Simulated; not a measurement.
Input:

Input:
```yaml
crystal:
  periodic: [false, false, false]
  atoms:
    - {symbol: S, position_ang: [0.00772624, -0.71426207, 0.01342400]}
    - {symbol: S, position_ang: [1.69691910, 0.37510159, -0.02943034]}
    - {symbol: S, position_ang: [-1.70464534, 0.33916048, 0.01600634]}
basis:
  gaussian:
    orbitals: def2-TZVPD
hamiltonian:
  xc: {name: r2SCANh}
total_charge: -1
magnetization: {spin_polarized: true, initial_magnetization: 1}
output: {forces: true}
```

Task: Which total energy does the run end on?

Result: -1194.61063 Eh (r2SCANh/def2-TZVPD). The basis has 138 functions.
